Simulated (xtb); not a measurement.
OZr (SMILES [O]=[Zr]), singlet, geometry from GFN2-xTB (such geometries of metal compounds can be far from the true shape). Base run: GFN1-xTB run with xtb 6.7.1.

xtb was given this input:
```
$ xtb mol.xyz --gfn 1 --chrg 0 --uhf 0 --json

# file mol.xyz
2

Zr    -0.00000000    -0.00000000    -0.29196683
O      0.00000000     0.00000000     1.45983413
```

The base run was repeated with changes; each row names its change, and settings that it needs were set with it.

| change | ΔE vs base (kcal/mol) | SCF cycles | dipole (D) |
|---|---|---|---|
| base | 0.000 | 10 | 10.24 |
| charge = 2; multiplicity = 1 | 710.0 | 11 | - |
| charge = 1; multiplicity = 4 | 357.5 | 8 | - |
| charge = 0; multiplicity = 3 | 1.65 | 10 | 10.24 |
| charge = 0; multiplicity = 5 | 129.0 | 9 | 5.31 |
| charge = -1; multiplicity = 2 | -101.1 | 14 | - |
| charge = 1; multiplicity = 2 | 255.8 | 9 | - |

All states are at the same geometry, so the differences are vertical. In GFN-xTB differences between charges lack an empirical shift and aren't ionisation energies, and spin states lack spin polarisation.
